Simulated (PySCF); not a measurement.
Fr⁶⁸⁺: ionisation energy

Fr⁶⁸⁺ [Ar] 3d1 (2D) → Fr⁶⁹⁺ [Ar] (1S), as a difference of total energies. Calculation: PySCF 2.14, in an even-tempered Gaussian basis (17 s from 21 bohr⁻², ratio 2.5; 13 p from 27 bohr⁻², ratio 2.5; 7 d from 27 bohr⁻², ratio 2.5; 4 f from 94 bohr⁻², ratio 2.7; 3 g from 140 bohr⁻², ratio 2.7); scalar relativity by spin-free X2C-1e. Correlated levels: outer shells: [Ne] frozen; virtual orbitals above 40 to 60 times the deepest correlated orbital energy dropped. The calculations carry no spin-orbit coupling.

```json
{"method": "UHF", "ionisation energy (eV)": "7927.6"}
{"method": "LDA", "ionisation energy (eV)": "7927.4"}
{"method": "PBE", "ionisation energy (eV)": "7929.7"}
{"method": "PBE0", "ionisation energy (eV)": "7929.6"}
{"method": "r2SCAN", "ionisation energy (eV)": "7930.7"}
{"method": "TPSS", "ionisation energy (eV)": "7929.1"}
{"method": "TPSSh", "ionisation energy (eV)": "7929.1"}
{"method": "MP2 (outer shells)", "ionisation energy (eV)": "7927.3"}
{"method": "SCS-MP2 (outer shells)", "ionisation energy (eV)": "7927.3"}
```

A first-order spin-orbit estimate (lowest level to lowest level, LS coupling) adds 97.749 eV.

Breit and QED terms and the two-electron picture change are absent.

First order in ζ underestimates the shift of j = l − 1/2 levels at high Z.

For comparison: 8020 ± 50 eV (theoretical estimate listed by NIST; NIST Atomic Spectra Database, ionization energies).
